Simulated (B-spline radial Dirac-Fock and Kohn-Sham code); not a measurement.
Photoemission from No³⁺ at Al Kα (taken as 1486.9 eV), detector at θ = 60°, φ = 180°

System: No³⁺, 1s2 2s2 2p6 3s2 3p6 3d10 4s2 4p6 4d10 4f14 5s2 5p6 5d10 5f13 6s2 6p6. Method: Dirac-Hartree-Slater photoionisation with a Latter tail; cross sections with all multipoles, angular parameters from the dipole term and its interference with E2. Computed with a B-spline atomic structure program. Thresholds are orbital energies of the model. For linearly polarised light dσ/dΩ = σ/(4π) [1 + β P₂(cos θ) + (δ + γ cos²θ) sin θ cos φ], with θ from the polarisation vector and φ the angle between the beam and the projection of the electron momentum on the plane normal to the polarisation. The dipole factor is 1 + βP₂ and the non-dipole term is the rest of the bracket. Open shells are filled statistically over j.

Input file task.json (cfg lists n, l and occupation; rrms is the nuclear radius in fm):

```json
{"items": [{
  "Z": 102,
  "q": 3,
  "cfg": [[1, 0, 2], [2, 0, 2], [2, 1, 6], [3, 0, 2], [3, 1, 6], [3, 2, 10], [4, 0, 2], [4, 1, 6], [4, 2, 10], [4, 3, 14], [5, 0, 2], [5, 1, 6], [5, 2, 10], [5, 3, 13], [6, 0, 2], [6, 1, 6]],
  "A": 259,
  "rrms": 5.8989,
  "do": "xps",
  "hv": [60, 85.1, 95.6, 116.0, 150, 195.0, 247.0, 251.0, 289.0, 295.0, 361.0, 387.0, 401.0, 416.0, 758.0, 1000, 1160.0, 1180.0, 1253.6, 1486.9, 2460.0, 3270.0, 3330.0, 3840.0, 4000, 5770.0, 7660.0, 8020.0, 9251.7, 12000]
}]}
```

Run with: `python xray2_run.py task.json out`

| subshell | threshold (eV) | σ (kb) | β | γ | δ | dipole factor | non-dipole term | dσ/dΩ (kb/sr) |
| --- | --- | --- | --- | --- | --- | --- | --- | --- |
| 4d3/2 | 1173.3 | 170 | -0.07 | -0.01 | 0.230 | 1.009 | -0.197 | 11.0 |
| 4d5/2 | 1097.9 | 274 | 0.41 | 0.19 | 0.160 | 0.948 | -0.180 | 16.8 |
| 4f5/2 | 688.6 | 513 | 0.72 | -0.07 | 0.022 | 0.910 | -0.003 | 37.0 |
| 4f7/2 | 667.2 | 655 | 0.77 | -0.07 | 0.025 | 0.904 | -0.006 | 46.8 |
| 5s | 516.8 | 11.2 | 1.15 | 0.75 | 0.007 | 0.857 | -0.169 | 0.613 |
| 5p1/2 | 434.3 | 8.48 | 0.86 | 0.80 | 0.007 | 0.893 | -0.178 | 0.482 |
| 5p3/2 | 320.8 | 41.2 | 1.01 | 0.38 | 0.016 | 0.874 | -0.097 | 2.55 |
| 5d3/2 | 199.1 | 45.5 | 0.80 | 0.18 | 0.008 | 0.900 | -0.047 | 3.09 |
| 5d5/2 | 182.3 | 68.4 | 1.19 | 0.14 | 0.004 | 0.852 | -0.034 | 4.45 |
| 5f5/2 | 46.22 | 47.8 | 1.03 | 0.00 | 0.030 | 0.872 | -0.027 | 3.21 |
| 5f7/2 | 43.52 | 59.6 | 1.05 | 0.00 | 0.033 | 0.869 | -0.029 | 3.98 |
| 6s | 100.8 | 2.70 | 1.27 | 0.72 | 0.004 | 0.842 | -0.159 | 0.147 |
| 6p1/2 | 75.06 | 1.82 | 1.08 | 0.79 | -0.015 | 0.865 | -0.158 | 0.102 |
| 6p3/2 | 56.20 | 6.77 | 1.12 | 0.36 | 0.003 | 0.860 | -0.081 | 0.420 |
